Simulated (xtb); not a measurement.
xtb input (GFN2-xTB):

```bash
xtb mol.xyz --gfn 2 --ohess tight --chrg 0 --uhf 0
```
mol.xyz:
```
11

N     -2.05356230    -1.20547618     0.31533565
C     -0.80390475    -0.56224367     0.14486403
C      0.41990839    -1.21988595     0.09723972
C      1.45493161    -0.34926950    -0.09861212
S      0.95634117     1.29340113    -0.18793183
C     -0.69064411     0.81676824    -0.01748607
H     -2.87357472    -0.67314077     0.09499803
H     -2.07939647    -2.13172239    -0.01403718
H      0.55826151    -2.28847189     0.21259721
H      2.51982898    -0.60122275    -0.12217888
H     -1.43992620     1.57371646    -0.02327123
```

End of the output:

```
           -------------------------------------------------
          | TOTAL ENERGY              -17.251474958072 Eh   |
          | TOTAL ENTHALPY            -17.163926836037 Eh   |
          | TOTAL FREE ENERGY         -17.199521234428 Eh   |
          | GRADIENT NORM               0.000150047244 Eh/α |
          | HOMO-LUMO GAP               3.383954307683 eV   |
           -------------------------------------------------

------------------------------------------------------------------------
------------------------------------------------------------------------
 total:
 SCF:
 ANC optimizer:
Note: The following floating-point exceptions are signalling: IEEE_UNDERFLOW_FLAG IEEE_DENORMAL
normal termination of xtb
 analytical hessian:
```
